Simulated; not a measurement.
Abstraction of Cl: AlClF2 + C2H5Sn → AlF2 + C2H5ClSn

Species: AlClF2 `[F][Al]([F])[Cl]`, singlet; C2H5Sn `C=[CH][SnH2]`, doublet; AlF2 `[F][Al][F]`, doublet; C2H5ClSn `C=[CH][SnH2][Cl]`, singlet. A radical takes Cl: the energy is the difference in strength between the Al–Cl bond broken and the Sn–Cl bond made.

Shapes, held fixed at every level: PBE0-D4/def2-TZVP. Flexible molecules stand in one conformer, not always the lowest. Programs: an electronic-structure code. The zero-point and thermal change to 298 K, harmonic and unscaled (PBE0-D4/def2-TZVP), is +1.6 kJ/mol.

```json
{"level": "MP2/def2-TZVPP", "kind": "perturbation theory", "ΔH(298 K) (kJ/mol)": "+78.6", "less CCSD(T)/def2-TZVPP": "-18.1", "core time (sum over the molecules)": "–"}
{"level": "PBE-D4/def2-TZVPP", "kind": "GGA", "ΔH(298 K) (kJ/mol)": "+84.2", "less CCSD(T)/def2-TZVPP": "-12.5", "core time (sum over the molecules)": "14 s"}
{"level": "B3LYP-D4/def2-TZVPP", "kind": "global hybrid", "ΔH(298 K) (kJ/mol)": "+92.5", "less CCSD(T)/def2-TZVPP": "-4.2", "core time (sum over the molecules)": "22 s"}
{"level": "BHLYP-D4/def2-TZVPP", "kind": "global hybrid", "ΔH(298 K) (kJ/mol)": "+95.3", "less CCSD(T)/def2-TZVPP": "-1.4", "core time (sum over the molecules)": "17 s"}
{"level": "r2SCAN0-D4/def2-TZVPP", "kind": "global hybrid", "ΔH(298 K) (kJ/mol)": "+97.3", "less CCSD(T)/def2-TZVPP": "+0.6", "core time (sum over the molecules)": "26 s"}
{"level": "wB97X-V/def2-TZVPP", "kind": "range-separated hybrid", "ΔH(298 K) (kJ/mol)": "+90.2", "less CCSD(T)/def2-TZVPP": "-6.5", "core time (sum over the molecules)": "39 s"}
{"level": "B2PLYP/def2-TZVPP", "kind": "double hybrid", "ΔH(298 K) (kJ/mol)": "+93.9", "less CCSD(T)/def2-TZVPP": "-2.8", "core time (sum over the molecules)": "29 s"}
{"level": "CCSD(T)/def2-TZVPP", "kind": "coupled cluster or CI", "ΔH(298 K) (kJ/mol)": "+96.7", "less CCSD(T)/def2-TZVPP": "0.0", "core time (sum over the molecules)": "7.7 min"}
```

The highest level, CCSD(T)/def2-TZVPP, gives ΔH(298 K) = +96.7 kJ/mol; the levels span +78.6 to +97.3. The column of differences is taken from that level and isn't an error. No measured value is set beside it here. Spin contamination: C2H5Sn (⟨S²⟩ up to 0.83). Open shells run unrestricted. For atoms past krypton def2 sets carry core potentials with scalar relativity. Outer-core shells of Sn are correlated in most correlated rows, in sets that cover them unevenly. Core time is wall time times threads, on shared x86 and Arm servers, and rough.

Cost: 32 timed runs behind this (inputs of 3 to 9 atoms) took 0.85 to 77 s of wall time each (median 2.1 s), on 2 to 4 threads of Arm Neoverse V1 or Intel Xeon Platinum 8488C (where recorded). Among them: PBE-D4/def2-TZVPP single point (4 runs), 0.85 to 1.4 s each; BHLYP-D4/def2-TZVPP single point (4 runs), 1.1 to 1.8 s each; B3LYP-D4/def2-TZVPP single point (4 runs), 1.2 to 2.6 s each; wB97X-V/def2-TZVPP single point (4 runs), 2.5 to 4.1 s each; PBE0-D4/def2-TZVP vibrational analysis (4 runs), 5.5 to 77 s each; CCSD(T)/def2-TZVPP single point (4 runs), 4 to 63 s each. Launch command of the longest: `dft run in.yaml --threads 4 --pin off --events-out ev --progress --plain --max-ram 10444MiB`. This isn't a like-for-like benchmark. Some hosts were shared, and the program was a development build.
